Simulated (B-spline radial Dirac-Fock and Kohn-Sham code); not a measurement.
# Photoemission from At⁵⁺ at Cu Kα (8047.8 eV), detector at θ = 54.7°, φ = 0°

System: astatine as At⁵⁺ in the configuration 1s2 2s2 2p6 3s2 3p6 3d10 4s2 4p6 4d10 4f14 5s2 5p6 5d10 6s2. Model: Dirac-Hartree-Slater photoionisation with a Latter tail; cross sections with all multipoles, angular parameters from the dipole term and its interference with E2. Program: an atomic code on a B-spline grid. Thresholds are orbital energies of the model. For linearly polarised light dσ/dΩ = σ/(4π) [1 + β P₂(cos θ) + (δ + γ cos²θ) sin θ cos φ], with θ from the polarisation vector and φ the angle between the beam and the projection of the electron momentum on the plane normal to the polarisation. The dipole factor is 1 + βP₂ and the non-dipole term is the rest of the bracket. Open shells are filled statistically over j.

| subshell | threshold (eV) | σ (kb) | β | γ | δ | dipole factor | non-dipole term | dσ/dΩ (kb/sr) |
| --- | --- | --- | --- | --- | --- | --- | --- | --- |
| 3s | 4344.6 | 6.77 | 1.88 | 0.27 | -0.004 | 1.002 | +0.070 | 0.578 |
| 3p1/2 | 4051.0 | 9.75 | 1.58 | 0.01 | -0.001 | 1.001 | +0.002 | 0.778 |
| 3p3/2 | 3456.7 | 18.4 | 1.67 | 0.01 | 0.022 | 1.001 | +0.020 | 1.49 |
| 3d3/2 | 2969.6 | 14.1 | 1.31 | 0.76 | 0.127 | 1.001 | +0.312 | 1.47 |
| 3d5/2 | 2843.9 | 18.4 | 1.22 | 0.85 | 0.131 | 1.001 | +0.338 | 1.96 |
| 4s | 1079.9 | 2.02 | 1.89 | -0.08 | -0.004 | 1.002 | -0.026 | 0.157 |
| 4p1/2 | 949.2 | 2.51 | 1.66 | 0.16 | -0.006 | 1.001 | +0.038 | 0.208 |
| 4p3/2 | 799.8 | 4.49 | 1.76 | 0.22 | 0.019 | 1.002 | +0.075 | 0.384 |
| 4d3/2 | 585.1 | 2.84 | 1.35 | 1.01 | 0.106 | 1.001 | +0.362 | 0.308 |
| 4d5/2 | 557.0 | 3.70 | 1.22 | 1.05 | 0.118 | 1.001 | +0.381 | 0.407 |
| 4f5/2 | 275.6 | 0.471 | 0.84 | 1.42 | 0.335 | 1.001 | +0.661 | 0.0623 |
| 4f7/2 | 268.8 | 0.573 | 0.80 | 1.41 | 0.346 | 1.001 | +0.668 | 0.0761 |
| 5s | 253.9 | 0.484 | 1.90 | -0.12 | -0.004 | 1.002 | -0.036 | 0.0372 |
| 5p1/2 | 206.3 | 0.536 | 1.67 | 0.21 | -0.007 | 1.001 | +0.050 | 0.0449 |
| 5p3/2 | 175.0 | 0.925 | 1.77 | 0.27 | 0.018 | 1.002 | +0.088 | 0.0802 |
| 5d3/2 | 105.8 | 0.437 | 1.36 | 1.05 | 0.102 | 1.001 | +0.370 | 0.0477 |
| 5d5/2 | 101.4 | 0.562 | 1.21 | 1.08 | 0.116 | 1.001 | +0.388 | 0.0621 |
| 6s | 74.60 | 0.0950 | 1.90 | -0.13 | -0.004 | 1.002 | -0.038 | 0.00729 |

Values without a named source are computed, but for edge energies of neutral atoms, which are taken from tables.
